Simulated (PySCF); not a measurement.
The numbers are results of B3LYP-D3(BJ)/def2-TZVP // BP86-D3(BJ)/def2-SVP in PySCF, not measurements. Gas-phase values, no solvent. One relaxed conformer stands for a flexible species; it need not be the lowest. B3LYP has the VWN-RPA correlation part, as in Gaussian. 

Reference species: [Ti(OCH3)2(SH)2] (neutral, multiplicity 1).

```json
{
 "coordination_number": "4",
 "HOMO": "-6.72 eV",
 "charge on the central atom (Mulliken)": "1.23 e"
}
```

After one change: the coordination number is nearly the same; the HOMO decreases by 0.59 eV; the charge on the central atom (Mulliken) goes up by 0.34 e.

Question: Name the change that produced these shifts. The new species is one of these.
(A) [Ti(SH)4]
(B) [Ti(OCH3)4]
(C) [Ti(OCH3)(SH)3]

Answer: B, [Ti(OCH3)4]
